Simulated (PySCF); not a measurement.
Screening by computed properties: pick the candidate that meets the target.

Species are written as SMILES; each is one conformer at its optimised geometry, gas phase, non-relativistic unless stated; the electronic structure was computed with PySCF and density fitting.

Dipoles, sizes and rotational constants follow the conformer. The torsions of the flexible species, by atom-mapped SMILES:
- `[F:1][CH2:2][CH2:3][Br:4]`: F1–C2–C3–Br4 67°

Task: Wanted: smallest rotational constant between 1.18 GHz and 1.6 GHz (PBE0-D3(BJ)/def2-TZVP) and HOMO energy above -7.3 eV (B97-2/pcSseg-2), at PBE0-D3(BJ)/def2-TZVP geometries. Which candidate meets both?
A. `C(CF)Br`
B. `C[C@@H](F)Br`
C. `Cc1ccc(F)cc1`
D. `Cc1cccc(F)c1`

Result: D. Computed values:
| species | smallest rotational constant | HOMO energy |
| --- | --- | --- |
| Cc1ccc(F)cc1 | 1.155 GHz | -6.67 eV |
| Cc1cccc(F)c1 | 1.209 GHz | -6.81 eV |
| C(CF)Br | 1.995 GHz | -7.81 eV |
| C[C@@H](F)Br | 2.310 GHz | -7.93 eV |

Timing: 8 timed runs behind this (inputs of 8 to 15 atoms) took 15 s to 2.8 min of wall time each (median 58 s), on 1 to 2 threads of various Arm Neoverse and Intel Xeon processors. The hosts were shared with other jobs, which can slow a run.
